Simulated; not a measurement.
All-electron atom: Ti III in [Ar] 3d2 (the NIST ground configuration).

Method: Dirac Kohn-Sham, PBE, spin-unpolarised, spherical densities, point nucleus; open shells fill j = l - 1/2 first; computed with a radial shooting solver on a logarithmic mesh with Libxc functionals.

Energy parts (eV):
| part | energy |
|---|---|
| total | -23206.048 |
| kinetic | 23433.096 |
| electron-nucleus | -54888.109 |
| Hartree | 9381.321 |
| exchange-correlation | -1132.356 |

Orbitals (lengths in bohr, moments of r in powers of bohr; <r^-3> diverges for s and p1/2):
orbital,occ.,eigenvalue (eV),<r^-3>,<1/r>,<r^2>
1s1/2,2,-4884.282,-,21.80,0.006512
2s1/2,2,-552.6775,-,4.560,0.1248
2p1/2,2,-463.8861,-,4.492,0.1025
2p3/2,4,-458.1115,260.1,4.435,0.1042
3s1/2,2,-78.5204,-,1.397,1.169
3p1/2,2,-55.1800,-,1.273,1.367
3p3/2,4,-54.5217,29.85,1.261,1.387
3d3/2,2,-19.6977,2.157,0.9247,2.620
3d5/2,0,-19.6462,2.133,0.9223,2.633

The highest occupied level is 3d3/2 at -19.698 eV. Summed over all electrons, <r^2> = 16.75 bohr^2, which gives a Langevin (diamagnetic) susceptibility term of -13.3 x 10^-6 cm^3/mol. For comparison, the ionisation energy in NIST's Atomic Spectra Database is 27.492 eV (measured). In exact Kohn-Sham theory the highest level is minus the ionisation energy, but local and semilocal functionals leave it too shallow, through self-interaction and a potential that decays too fast; potentials with the right tail come closer. The density falls to 0.001 e/bohr^3 at r = 3.16 bohr.

Beside tabulated values, note that spin-unpolarised runs miss the spin-polarisation part of the exchange energy of open shells.

The calculation behind this needed 0.11 s on one thread (processor not recorded).
